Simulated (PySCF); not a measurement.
Identify the unknown among the candidates.

All candidates are C2H4SSi.

- Rotational structure: rotational constants A, B, C: 10.169, 2.355, 1.975 GHz [GFN2-xTB]
- 13C NMR: chemical shifts (computed TMS as zero) by class: 106.1 (1 C), 86.9 (1 C) ppm [GIAO PBE0/pcSseg-1]
- UV, first state: lowest singlet excitation: 5.51 eV (225 nm, f = 0.028) [TDDFT PBE0/def2-SVPD]
- 1H NMR: chemical shifts (computed TMS as zero) by class: 4.98 (2 H), 2.16 (1 H), 0.30 (1 H) ppm [GIAO PBE0/pcSseg-1]
- Triplet: lowest triplet excitation (Tamm–Dancoff): 4.83 eV [TDA PBE0/def2-SVPD]
- NMR, other nuclei: isotropic shieldings of nuclei other than C and H, by class: 408 (1 Si), 739 (1 S) ppm [GIAO PBE0/pcSseg-1]
- Dipole: 1.51 D [PBE0/def2-SVPD]

The electronic properties come from PySCF, for the isolated species, density fitting. Levels stand in brackets. Isolated species at its GFN2-xTB geometry (one conformer only). NMR values are class means; diastereotopic atoms form classes of their own.

Question: Which candidate is it?
A. `C#C[SiH2]S`
B. `C1=CS[SiH2]1`
C. `[SiH3]C=C=S`

Answer: A. It is `C#C[SiH2]S`. Numbering: `[CH:1]#[C:2][SiH2:3][SH:4]`. Its formula, C2H4SSi, gives 2 degrees of unsaturation: 0 rings and 2 π bonds in the structure found. 2 carbons fall into 2 classes; from least to most shielded: terminal alkyne carbon [C1] (106.1 ppm), alkyne carbon [C2] (86.9 ppm). Hydrogen classes from least to most shielded: 2 H on an SiH2 silicon, Si3 (4.98 ppm), 1 H on a terminal alkyne carbon, C1 (2.16 ppm), 1 H on a sulfur bonded to Si and H, S4 (0.30 ppm). The other shieldings belong to: 408 ppm, SiH2 silicon [Si3]; 739 ppm, sulfur bonded to Si and H [S4]. S1 is mainly HOMO→LUMO (weight 0.97); the largest Löwdin shares of the orbital it empties are 0.76 on the sulfur bonded to Si and H, 0.08 on the SiH2 silicon and 0.06 on the S–H hydrogen, of the orbital it fills 0.24 on the SiH2 silicon, 0.22 on the alkyne carbon, 0.21 on the terminal alkyne carbon and 0.18 on the sulfur bonded to Si and H. By its constants the optimised geometry is an asymmetric top.

The others, at the same levels:
- `C1=CS[SiH2]1` fails: its computed 13C shifts are 170.2 (1 C), 122.6 (1 C) ppm, 1H shifts are 7.37 (1 H), 5.58 (2 H), 5.23 (1 H) ppm and lowest singlet excitation is 4.31 eV (288 nm, f = 0.006) (against 5.51 eV).
- `[SiH3]C=C=S` fails: its computed 13C shifts are 239.1 (1 C), 40.5 (1 C) ppm, 1H shifts are 4.43 (3 H), 3.48 (1 H) ppm and lowest singlet excitation is 2.82 eV (440 nm, f = 0.000) (against 5.51 eV).

Each candidate is one conformer, not necessarily the lowest. Dipoles, sizes and rotational constants follow the conformer. The torsions of the flexible species, by atom-mapped SMILES:
- `[CH:1]#[C:2][SiH2:3][SH:4]`: H–S4–Si3–C2 -59°

Wall time of the runs with 8 atoms in the input: TDDFT PBE0/def2-SVPD (3 runs), 6.2 to 13 s each; PBE0/pcSseg-1 NMR shielding (3 runs), 6 to 16 s each. They ran on one thread of various Arm Neoverse and Intel Xeon processors. The times give a sense of scale, and aren't a controlled comparison. The hosts were shared, so the times are rough.
